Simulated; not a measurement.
The numbers below are computed, except where a source is named.
Cr2+, 22 electrons, occupied as [Ar] 3d4. Level of theory: scalar-relativistic Kohn-Sham, PBE, spin-polarised, spherical densities, point nucleus; open shells are filled with parallel spins first (a radial shooting solver on a logarithmic mesh with Libxc functionals).

Local quantities along the radius. ELF = 1/(1 + alpha^2) is the electron localisation function; alpha = (tau - tau_W)/tau_unif compares the Pauli kinetic energy density with that of the uniform gas (summed over spins). tau is taken from the large components.

```
   r/bohr * ELF (the largest magnitude, 1, reaches the edge; | marks zero)
 0.004603 |                                                      *
 0.005994 |                                                      *
 0.007805 |                                                      *
  0.01016 |                                                      *
  0.01323 |                                                      *
  0.01723 |                                                      *
  0.02244 |                                                      *
  0.02922 |                                                      *
  0.03835 |                                                     *
  0.04994 |                                                 *
  0.06502 |                                    *
  0.08467 |                  *
   0.1102 |               *
   0.1436 |                           *
   0.1869 |                                         *
   0.2434 |                                             *
    0.317 |                                     *
   0.4127 |           *
   0.5374 |            *
   0.6998 |                                     *
   0.9112 |                                           *
    1.186 |                                       *
    1.545 |                        *
    2.012 |         *
     2.62 |  *
    3.411 |*
    4.441 *
    5.783 *
```

On this mesh the ELF has minima near r = 0.096, 0.47 bohr, which separate the shells, and maxima near 0.24 (0.84), 0.91 (0.81).

Self-consistent cycle (total energy in hartree, residual of the potential): 1: -1047.982310, 4e+00; 2: -1049.340435, 2e+00; 3: -1049.805954, 3e-01; 4: -1049.804237, 3e-01; 5: -1049.822040, 2e-02; 6: -1049.822109, 1e-03; 7: -1049.822111, 1e-03; 8: -1049.822111, 2e-05; 9: -1049.822111, 4e-05; 10: -1049.822111, 2e-05; 11: -1049.822111, 8e-06; 12: -1049.822111, 6e-07; 13: -1049.822111, 5e-09; 14: -1049.822111, 3e-09.

Timing: the run behind this took 0.21 s of wall time on one thread (processor not recorded).
